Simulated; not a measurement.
Species: C₄H₆OSi, charge 0, multiplicity 1. SMILES: C1C=CO[SiH2]C=1

Atoms: C1, C2, O3, Si4, C5, C6, H7, H8, H9, H10, H11, H12. Bonds: C1-C2, C1-C6, C1-H7, C2-O3, C2-H8, O3-Si4, Si4-C5, Si4-H9, Si4-H10, C5-C6, C5-H11, C6-H12.

Optimised bond lengths (Å) and angles (degrees) at several levels: r2SCAN/def2-TZVP with the program; PBE0/def2-TZVP with the program; wB97X-V/def2-TZVP with the program.

```tsv
coordinate	r2SCAN/def2-TZVP	PBE0/def2-TZVP	wB97X-V/def2-TZVP
C1-C2	[?]	1.342	1.339
C1-C6	[?]	1.446	1.460
C1-H7	[?]	1.082	1.084
C2-O3	[?]	1.338	1.348
C2-H8	1.086	1.086	1.086
O3-Si4	[?]	1.679	1.677
Si4-C5	[?]	1.837	1.842
Si4-H9	[?]	1.488	1.485
C2-C1-C6	123.3	123.3	123.2
C2-C1-H7	[?]	117.6	117.7
```

Question: Some entries are withheld; supply them.

Answer: 
- C1-C2, r2SCAN/def2-TZVP: 1.347
- C1-C6, r2SCAN/def2-TZVP: 1.445
- C1-H7, r2SCAN/def2-TZVP: 1.083
- C2-O3, r2SCAN/def2-TZVP: 1.344
- O3-Si4, r2SCAN/def2-TZVP: 1.683
- Si4-C5, r2SCAN/def2-TZVP: 1.835
- Si4-H9, r2SCAN/def2-TZVP: 1.487
- C2-C1-H7, r2SCAN/def2-TZVP: 117.5
